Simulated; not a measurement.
Reactions of CH₇ClO₂SiSn (`C[O][SnH]([Cl])[O][SiH3]`).

Gas-phase electronic energies from the program, PBE0-D4/def2-TZVP geometries. CBS: MP2 limit from def2 TZ/QZ plus the TZ coupled-cluster correction, frozen cores. This one scheme is used for every species. DFT in def2-TZVPP. def2 core potentials past Kr. For As, Ge, In, Se, Sn, Te outer-core shells are correlated without core-valence functions, which leaves a few kJ/mol of doubt a bond. Scalar relativity is left out up to krypton. One conformer a species, not always the lowest.

```
                                                                                           reaction  B2PLYP (kJ/mol)  PBE0-D4 (kJ/mol)  ωB97X-V (kJ/mol)  CCSD/CBS(def2) (kJ/mol)  CCSD(T)/CBS(def2) (kJ/mol)
    `C[O][SnH]([Cl])[O][SiH3]` + `[NH2][AlH][SeH]` → `[SiH3][NH][AlH][SeH]` + `C[O][SnH]([OH])[Cl]`               52                46                51                       54                          52
                   `C[O][SnH]([Cl])[O][SiH3]` + `O[AsH2]` → `[SiH3]O[AsH2]` + `C[O][SnH]([OH])[Cl]`               10                13                13                       15                          15
`C[O][SnH]([Cl])[O][SiH3]` + `F[C]1=[CH][GeH2]1` → `F[C]1=[CH][GeH]1[SiH3]` + `C[O][SnH]([OH])[Cl]`               82                67                83                       86                          82
              `C[O][SnH]([Cl])[O][SiH3]` + `C[O][InH2]` → `C[O][SnH]([Cl])[O]C` + `[SiH3][O][InH2]`               -5                -3                -4                       -5                          -4
                                `C[O][SnH]([Cl])[O][SiH3]` + H–F → `C[O][SnH]([F])[Cl]` + `O[SiH3]`              -19               -14               -18                       -8                          -6
                       `C[O][SnH]([Cl])[O][SiH3]` + `N=C=O` → `O=C=N[SiH3]` + `C[O][SnH]([OH])[Cl]`               15                15                18                       20                          21
    `C[O][SnH]([Cl])[O][SiH3]` + `[CH3][AlH][TeH]` → `[CH3][AlH][Te][SiH3]` + `C[O][SnH]([OH])[Cl]`               46                29                44                       46                          42
                   `C[O][SnH]([Cl])[O][SiH3]` + `FC1NCO1` → `FC1OCN1[SiH3]` + `C[O][SnH]([OH])[Cl]`               56                52                56                       60                          59
```

Largest T1 diagnostic: 0.018, for `N=C=O`.

Wall times of runs on species here (2 to 13 atoms): PBE0-D4/def2-TZVPP single point (20 runs), 0.15 to 8 s each on 2 to 4 threads, plus one NVIDIA H100 GPU for 2 of the runs; wB97X-V/def2-TZVPP single point (20 runs), 0.4 to 14 s each on 2 to 4 threads, plus one NVIDIA H100 GPU for 2 of the runs; CCSD(T)/def2-TZVPP single point (20 runs), 0.25 s to 6 min each on 2 to 4 threads, plus one NVIDIA H100 GPU for 3 of the runs; PBE0-D4/def2-TZVP vibrational analysis (13 runs), 1.2 s to 2.6 min each on 2 to 4 threads. They ran on various AMD EPYC, Arm Neoverse and Intel Xeon processors (where recorded). Some hosts and some GPUs were shared, so the times are rough. The program was a development build.
